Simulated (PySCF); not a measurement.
**Two-component Hartree-Fock for Mt⁸⁷⁺ (meitnerium, charge +87)**

Start: [Ar] 3d4; 3d3/2 filled at m_j = -3/2, -1/2, +1/2, +3/2. Calculated with PySCF 2.14 in an even-tempered Gaussian basis (14 s from 39 bohr⁻², ratio 2.8; 13 p from 51 bohr⁻², ratio 2.8; 8 d from 51 bohr⁻², ratio 2.8; 3 f from 160 bohr⁻², ratio 3): generalised Hartree-Fock with the X2C-1e Hamiltonian and a Gaussian nucleus; one run each with spin-orbit coupling (SO) switched off, then screened by Boettger's factors.

```tsv
spinor shell	electrons	ε, spin-free (eV)	ε, screened SO (eV)	weight of nominal j (screened SO)	rms radius, screened SO (bohr)
1s1/2	2	-186592.4	-186321.7	1.000	0.0114
2s1/2	2	-43765.3	-43666.8	1.000	0.0465
2p1/2	2	-35481.7	-42680.2	1.000	0.0381
2p3/2	4	-35481.7	-33291.5	1.000	0.0499
3s1/2	2	-16636.3	-16605.1	1.000	0.117
3p1/2	2	-14304.8	-16219.0	1.000	0.109
3p3/2	4	-14304.8	-13691.3	1.000	0.131
3d3/2	4	-12976.2	-13219.4	1.000	0.110
```

```csv
quantity,spin-free,screened SO
E (hartree),-34007.94365,-34327.92390
M_J,0,0
⟨J²⟩,4.000,0.000
⟨L²⟩,6.000,2.784
⟨S²⟩,6.000,2.784
```

Breit and QED terms are absent; they matter most for the inner s and p1/2 levels.

Densities and radii are taken from the X2C orbitals without a picture-change correction, which distorts them close to the nucleus.

Without spin-orbit coupling the j labels of p, d and f shells carry no meaning; the spin-free column gives the mean over the occupied spinors of each nl shell, and its ⟨J²⟩ belongs to a mixture of degenerate components.

Cost: of two timed runs behind this, the shorter took 6.2 s of wall time and the longer 13 s, on one thread of Arm Neoverse V1. The hosts were shared with other jobs, which can slow a run. Work shared with other runs, such as the integrals, isn't counted.
